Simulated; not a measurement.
Reactions of C$_{3}$H$_{4}$OS, SMILES `C=CC(O)=S`.

Gas-phase electronic energies from the program, PBE0-D4/def2-TZVP geometries. CCSD(T)/CBS adds triple-zeta CCSD(T) − MP2 to the extrapolated MP2 energy (def2 sets, frozen cores). This one scheme is used for every species. One conformer a species, not always the lowest.

Question: Order these by ΔE at CCSD(T)/CBS, lowest first. (An estimate is asked.)
A. `C=CC(O)=S` → `C=CSC=O`
B. `C=CC(O)=S` + `BN[SiH3]` → `BN([SiH3])C=C` + `OC=S`
C. `C=CC(O)=S` + H₂ → `OC=S` + `C=C`
D. `C=CC(O)=S` → `C#CSCO`
E. `C=CC(O)=S` + H₂ → `C=CC=S` + H₂O

Answer: E (-35.6 kJ/mol), C (+2.7 kJ/mol), A (+21.9 kJ/mol), B (+64.4 kJ/mol), D (+150.5 kJ/mol).

Largest T1 diagnostic: 0.018, for `C=CC(O)=S`.

Wall-clock times of runs on species here: PBE0-D4/def2-TZVP vibrational analysis (10 runs), 0.15 s to 3.2 min each. They ran on 2 to 4 threads of various AMD EPYC, Arm Neoverse and Intel Xeon processors (where recorded), plus one NVIDIA H100 GPU for one of the runs. Some shared hosts and GPUs; development build.
